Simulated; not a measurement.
Mg V, 8 electrons, occupied as [He] 2s2 2p2 3p2 (not the ground configuration). Method: scalar-relativistic Kohn-Sham, BLYP, spin-polarised, spherical densities, finite nucleus; open shells are filled with parallel spins first; Fermi nuclear charge, rms radius 3.057 fm; computed with a radial shooting solver on a logarithmic mesh with Libxc functionals.

Local quantities along the radius. ELF = 1/(1 + alpha^2) is the electron localisation function; alpha = (tau - tau_W)/tau_unif compares the Pauli kinetic energy density with that of the uniform gas (summed over spins). tau is taken from the large components.

r (bohr),ELF,alpha
0.006584,1.000,0.004510
0.008303,1.000,0.004749
0.01047,1.000,0.005082
0.0131,1.000,0.005530
0.01652,1.000,0.006185
0.02067,1.000,0.007098
0.02607,1.000,0.008509
0.03287,1.000,0.01072
0.04113,1.000,0.01422
0.05186,1.000,0.02062
0.06541,0.999,0.03303
0.08183,0.997,0.05848
0.1032,0.985,0.1218
0.1301,0.920,0.2952
0.1628,0.635,0.7587
0.2053,0.245,1.756
0.2569,0.165,2.248
0.324,0.358,1.338
0.4086,0.718,0.6271
0.5111,0.848,0.4228
0.6446,0.806,0.4902
0.8129,0.416,1.184
1.017,0.111,2.828
1.283,0.237,1.795
1.617,0.588,0.8362
2.024,0.644,0.7436
2.552,0.461,1.082
3.193,0.154,2.348
4.026,0.014,8.419
5.078,0.000,54.07

On this mesh the ELF has minima near r = 0.26, 1.0 bohr, which separate the shells, and maxima near 0.58 (0.85), 1.8 (0.65).

The run behind this needed 0.15 s of wall time on one thread (processor not recorded).
